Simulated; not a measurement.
Isolated molecules relaxed with PBE0-D4/def2-TZVP; ΔE leaves out vibrations. CCSD(T)/CBS is the MP2 limit (def2-TZVPP, def2-QZVPP) plus CCSD(T) − MP2 in def2-TZVPP, frozen cores. DFT in def2-TZVPP. B3LYP here is the variant with VWN-RPA as its local correlation; programs differ in this. def2 core potentials past Kr. For Hf outer-core shells are correlated without core-valence functions, which leaves a few kJ/mol of doubt a bond. One conformer a species, not always the lowest.

`O=C=[N][Hf]([F])([F])[F]` + `OCc1ccccc1` → `[F][Hf]([F])([F])[c]1ccccc1` + `O=C=NCO`  (formal exchange of groups at the Hf–N bond)

Is it downhill or uphill in electronic energy at CCSD(T)/CBS, and by how much? (Best estimate.)

Computed: Uphill: ΔE = +45.1 kcal/mol.

What do these levels give: B3LYP, BHLYP, CCSD(T)/def2-SVP, CCSD/def2-TZVPP, MP2/def2-QZVPP, CCSD/CBS(def2)? (An estimate is asked.)

The calculation gave: B3LYP 44.8, BHLYP 47.1, CCSD(T)/def2-SVP 44.2, CCSD/def2-TZVPP 45.6, MP2/def2-QZVPP 45.5, CCSD/CBS(def2) 46.0 kcal/mol.

Largest T1 diagnostic among the species: 0.017.

From r2SCAN to r2SCAN0 (25 % exact exchange), in def2-TZVPP and without D4, ΔE moves by +0.9 kcal/mol. In def2-TZVPP, CCSD(T) changes the Hartree–Fock value by −4.5 kcal/mol (the triples alone add −0.9 kcal/mol) and MP2 changes it by −4.0 kcal/mol. At CCSD(T), def2-SVP lies −1.0 kcal/mol from the extrapolated value and def2-TZVPP −0.4 kcal/mol.

Wall times of runs on species here (7 to 16 atoms): PBE0-D4/def2-TZVPP single point (4 runs), 2.8 to 7.5 s each on 2 to 4 threads, plus one NVIDIA H100 GPU for 2 of the runs; PBE0-D4/def2-TZVP vibrational analysis (4 runs), 1.7 to 9 min each on 2 to 4 threads, plus one NVIDIA H100 GPU for 2 of the runs. They ran on various AMD EPYC and Arm Neoverse processors. The hosts and some GPUs were shared, and the program was a development build.
